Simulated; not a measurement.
Results of a calculation; reference values are marked as such.
Dispersion coefficients C6 (hartree bohr^6) between ground-configuration atoms and ions, from the Casimir-Polder integral (3/pi) of alpha_A(iw) alpha_B(iw). Code: a radial shooting solver on a logarithmic mesh with Libxc functionals. Model: scalar-relativistic Kohn-Sham, LB94 model potential, spin-polarised, spherical densities, finite nucleus; open shells are filled with parallel spins first; Fermi nuclear charge, rms radius of each element as measured or else 0.836 A^(1/3) + 0.57 fm. Response by self-consistent Sternheimer equations with the Hartree and adiabatic LDA kernel, the relativistic mass of each level held fixed and spin-orbit coupling left out.

C6      Mg+   Al2+   Si3+    P4+    S5+    Cl6+    Ar7+     K8+
Mg+   104.9
Al2+  54.14  28.97
Si3+  32.33  17.73  11.05
P4+   21.07  11.77  7.428  5.048
S5+   14.58  8.254  5.265  3.608  2.596
Cl6+  10.53  6.030  3.880  2.677  1.937   1.452
Ar7+  7.868  4.547  2.947  2.045  1.487   1.119  0.8656
K8+   6.038  3.516  2.293  1.599  1.167  0.8819  0.6842  0.5423

Static polarisabilities (bohr^3): Mg+ ([Ne] 3s1) 27.13, Al2+ ([Ne] 3s1) 11.70, Si3+ ([Ne] 3s1) 6.276, P4+ ([Ne] 3s1) 3.804, S5+ ([Ne] 3s1) 2.494, Cl6+ ([Ne] 3s1) 1.729, Ar7+ ([Ne] 3s1) 1.250, K8+ ([Ne] 3s1) 0.9328. The combination rule 2 Ca Cb / ((alpha_b/alpha_a) Ca + (alpha_a/alpha_b) Cb) gives 7.423 for P4+-Si3+, against 7.428 from the integral.

Run times: 8 timed runs behind this took 0.27 to 0.39 s of wall time each (median 0.3 s), on one thread (processor not recorded).
